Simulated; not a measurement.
Values are calculated unless marked as measured or tabulated.
All-electron atom: Pr15+ in [Ar] 3d10 4s1.75 4p6 4d8 5d0.25 (fractional occupations, a model configuration). Level of theory: Dirac Kohn-Sham, PBE, spin-unpolarised, spherical densities, finite nucleus; open shells fill j = l - 1/2 first; Fermi nuclear charge, rms radius 4.8919 fm (a radial shooting solver on a logarithmic mesh with Libxc functionals).

Unscreened Slater integrals over Kohn-Sham orbitals (cm^-1). Large and small components are both included. Empty in this configuration: 5d5/2.

integral,value
"F0(5d3/2,5d3/2)",143580
"F2(5d3/2,5d3/2)",76038
"F0(5d3/2,4d5/2)",177230
"F2(5d3/2,4d5/2)",56933
"G2(5d3/2,4d5/2)",17835
"G4(5d3/2,4d5/2)",15386
"F0(5d3/2,4d3/2)",177600
"F2(5d3/2,4d3/2)",56555
"G0(5d3/2,4d3/2)",14206
"G2(5d3/2,4d3/2)",17922
"F0(5d3/2,4p3/2)",178660
"F2(5d3/2,4p3/2)",54756
"G1(5d3/2,4p3/2)",15334
"G3(5d3/2,4p3/2)",14637
"F0(5d3/2,5d5/2)",143070
"F2(5d3/2,5d5/2)",75764
"G2(5d3/2,5d5/2)",75713
"G4(5d3/2,5d5/2)",52546
"F0(4d5/2,4d5/2)",293830
"F2(4d5/2,4d5/2)",150930
"F4(4d5/2,4d5/2)",101940
"F0(4d5/2,4d3/2)",295410
"F2(4d5/2,4d3/2)",151630
"G2(4d5/2,4d3/2)",151360
"G4(4d5/2,4d3/2)",102230
"F0(4d5/2,4p3/2)",300590
"F2(4d5/2,4p3/2)",155550
"G1(4d5/2,4p3/2)",196640
"G3(4d5/2,4p3/2)",124340
"F0(4d5/2,5d5/2)",176240
"F2(4d5/2,5d5/2)",56331
"F4(4d5/2,5d5/2)",28881
"G0(4d5/2,5d5/2)",14099
"G2(4d5/2,5d5/2)",17843
"G4(4d5/2,5d5/2)",15336
"F0(4d3/2,4d3/2)",297020
"F2(4d3/2,4d3/2)",152380
"F0(4d3/2,4p3/2)",302270
"F2(4d3/2,4p3/2)",156390
"G1(4d3/2,4p3/2)",197190
"G3(4d3/2,4p3/2)",124830
"F0(4d3/2,5d5/2)",176600
"F2(4d3/2,5d5/2)",55958
"G2(4d3/2,5d5/2)",17858
"G4(4d3/2,5d5/2)",15294
"F0(4p3/2,4p3/2)",308270
"F2(4p3/2,4p3/2)",162250
"F0(4p3/2,5d5/2)",177660
"F2(4p3/2,5d5/2)",54208
"G1(4p3/2,5d5/2)",15755
"G3(4p3/2,5d5/2)",14797
"F0(5d5/2,5d5/2)",142570
"F2(5d5/2,5d5/2)",75509
"F4(5d5/2,5d5/2)",52405

The run behind this took 0.13 s of wall time on one thread (processor not recorded).
